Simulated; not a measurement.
Z-matrix (Å, degrees):
```
C
C 1 1.520
H 1 1.093 2 111.0
H 1 1.093 2 110.9 3 119.5
H 1 1.093 2 111.5 3 -120.3
C 2 1.526 1 112.9 3 -60.1
H 2 1.096 1 109.4 3 62.3
H 2 1.096 1 109.2 3 178.1
Si 6 1.871 2 114.3 1 178.3
H 6 1.096 2 110.2 1 -59.5
H 6 1.098 2 110.1 1 57.5
S 9 2.144 6 112.9 2 60.3
H 9 1.485 6 111.2 2 176.6
H 9 1.489 6 109.7 2 -62.1
H 12 1.344 9 94.7 6 -67.9
```

Charge 0, multiplicity 1.

Task: List the PBE0/def2-TZVPP orbital energies in eV (the Gaussian-basis code of the program). (Best estimate.)

Result: the program gave: Occupied: -2422.18, -1802.84, -278.36, -278.05, -277.92, -217.55, -161.38, -161.30, -161.19, -145.13, -99.83, -99.78, -99.75, -22.25, -20.40, -19.28, -16.73, -14.39, -13.23, -12.04, -11.71, -11.26, -10.90, -9.97, -9.49, -9.41, -9.15, -8.74, -7.28. Lowest empty: 0.39, 0.76, 1.00, 1.56, 1.75, 2.12, 2.35, 2.51.
